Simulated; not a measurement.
Values are calculated unless marked as measured or tabulated.
Species: the palladium ion Pd4+. Configuration: [Kr] 4d6.

Code: a radial shooting solver on a logarithmic mesh with Libxc functionals. Model: Dirac Kohn-Sham, B86b exchange with PBE correlation, spin-unpolarised, spherical densities, point nucleus; open shells fill j = l - 1/2 first.

Energy parts (eV):
| part | energy |
|---|---|
| total | -137238.792 |
| kinetic | 143362.620 |
| electron-nucleus | -330204.643 |
| Hartree | 53491.695 |
| exchange-correlation | -3888.464 |

Orbitals (lengths in bohr, moments of r in powers of bohr; <r^-3> diverges for s and p1/2; r(90%) holds 90 % of the orbital's charge):
orbital,occ.,eigenvalue (eV),r(90%),<r^-3>
1s1/2,2,-24215.39,0.0571,-
2s1/2,2,-3585.905,0.214,-
2p1/2,2,-3330.323,0.192,-
2p3/2,4,-3170.891,0.198,3252
3s1/2,2,-695.3188,0.559,-
3p1/2,2,-594.4862,0.560,-
3p3/2,4,-566.6784,0.575,576.5
3d3/2,4,-388.2753,0.564,87.82
3d5/2,6,-382.7285,0.569,82.89
4s1/2,2,-142.9669,1.35,-
4p1/2,2,-111.2686,1.46,-
4p3/2,4,-106.5794,1.50,97.43
4d3/2,4,-57.5710,1.91,10.12
4d5/2,2,-56.9460,1.92,9.503

The highest occupied level is 4d5/2 at -56.946 eV. Summed over all electrons, <r^2> = 22.91 bohr^2, which gives a Langevin (diamagnetic) susceptibility term of -18.1 x 10^-6 cm^3/mol. The density falls to 0.001 e/bohr^3 at r = 2.94 bohr.

Run time: the calculation behind this took 0.13 s on one thread (processor not recorded).
